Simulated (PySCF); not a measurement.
Delta-SCF ions had no search for a lower state. Excitations are Tamm–Dancoff values on a coarser integration grid. The basis has no diffuse functions, so Rydberg states are missing or too high.

C14H32 with the pieces (SMILES) CCCCCCC (charge 0, multiplicity 1)

Level of theory: CAM-B3LYP-D3(BJ)/def2-SVP // PBE-D3(BJ)/def2-SVP (PySCF).

- HOMO: -9.98 eV
- dipole moment: 0.10 D
- LUMO: 2.08 eV
- HOMO–LUMO gap: 12.06 eV
- S1 excitation (TDA): 9.00 eV
- S1 oscillator strength: 0.000
- T1 excitation (TDA): 8.67 eV
- S1–T1 gap (TDA): 0.32 eV
- vertical ionisation energy (Delta-SCF): 10.55 eV
- total energy: -552.0622 Ha
- cost: very roughly 100 core-minutes

```xyz
46

C     -3.8442    -0.3350    -2.0672
H     -3.8892    -1.0082    -1.1855
H     -3.8947    -0.9760    -2.9722
H     -4.7566     0.2946    -2.0513
C     -2.5694     0.5087    -2.0541
H     -2.5665     1.1681    -1.1576
H     -2.5650     1.1961    -2.9293
C     -1.2844    -0.3242    -2.0643
H     -1.2836    -1.0067    -1.1840
H     -1.2848    -0.9904    -2.9570
C     -0.0018     0.5107    -2.0561
H     -0.0018     1.1740    -1.1614
H     -0.0028     1.1958    -2.9342
C      1.2819    -0.3224    -2.0657
H      1.2832    -1.0046    -1.1851
H      1.2821    -0.9890    -2.9581
C      2.5658     0.5123    -2.0576
H      2.5629     1.1724    -1.1615
H      2.5595     1.1989    -2.9333
C      3.8417    -0.3297    -2.0712
H      3.8887    -1.0017    -1.1888
H      3.8919    -0.9717    -2.9755
H      4.7533     0.3012    -2.0572
C     -3.8413    -0.3325     2.0702
H     -3.8905    -0.9776     2.9723
H     -3.8876    -1.0015     1.1855
H     -4.7537     0.2973     2.0586
C     -2.5665     0.5112     2.0592
H     -2.5610     1.1950     2.9372
H     -2.5645     1.1743     1.1654
C     -1.2815    -0.3218     2.0646
H     -1.2808    -0.9913     2.9548
H     -1.2819    -1.0011     1.1818
C      0.0011     0.5130     2.0577
H      0.0012     1.1953     2.9380
H      0.0002     1.1792     1.1651
C      1.2848    -0.3202     2.0632
H      1.2860    -0.9894     2.9536
H      1.2850    -0.9998     1.1806
C      2.5688     0.5144     2.0559
H      2.5634     1.1987     2.9335
H      2.5650     1.1769     1.1617
C      3.8446    -0.3277     2.0661
H      3.8959    -0.9718     2.9688
H      3.8906    -0.9976     1.1820
H      4.7562     0.3032     2.0525
```
